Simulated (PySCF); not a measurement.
# Which functional comes closest?

Molecule: `O=C(OC)C(F)(F)F`, C3H3F3O2.

Cartesian coordinates in Å; atom numbers follow the order of the lines, from 1:
```xyz
11

C    -1.830    0.145    0.548
O    -0.470    0.528    0.387
C     0.353   -0.415   -0.037
O     0.066   -1.544   -0.303
C     1.782    0.151   -0.135
F     1.812    1.216   -0.931
F     2.209    0.518    1.071
F     2.604   -0.764   -0.616
H    -1.917   -0.654    1.298
H    -2.362    1.042    0.882
H    -2.244   -0.216   -0.404
```

Geometry PBE0-D3(BJ)/def2-SVP throughout; GIAO in PySCF, gas phase, one conformer, non-relativistic; equivalent atoms averaged; basis pcSseg-1.

Reference values (measured; G. Saielli, R. Bini, A. Bagno, Computational 19F NMR. 2. Organic compounds, RSC Adv. 2014, ESI (exp. from Berger-Braun-Kalinowski 1994 and Everett 1995)): δ(F6/F7/F8) = -75.6 ppm vs CFCl3. Computed shifts are taken against CFCl3, calculated as an isolated molecule at each level.

**Question.** How do the functionals BLYP, BP86, B97-D, PBE0, WP04, CAM-B3LYP, wB97X-D, LC-wPBE perform against the reference? Times are CPU seconds on shared hosts with different chips, so compare them loosely.

**Answer.** 
```tsv
functional	kind	F6/F7/F8	abs. error F	core-s
BLYP	GGA	-101.7	26.1	21
BP86	GGA	-103.6	28.0	17
B97-D	GGA	-99.9	24.3	21
PBE0	global hybrid	-87.9	12.3	14
WP04	global hybrid	-84.1	8.5	17
CAM-B3LYP	range-separated hybrid	-77.1	1.5	24
wB97X-D	range-separated hybrid	-81.1	5.5	22
LC-wPBE	range-separated hybrid	-65.9	9.7	28
```

For 19F the closest is CAM-B3LYP (1.5 ppm) and the furthest BP86 (28.0 ppm). One molecule is a small sample, and vibrational and solvent effects are absent from the calculation.
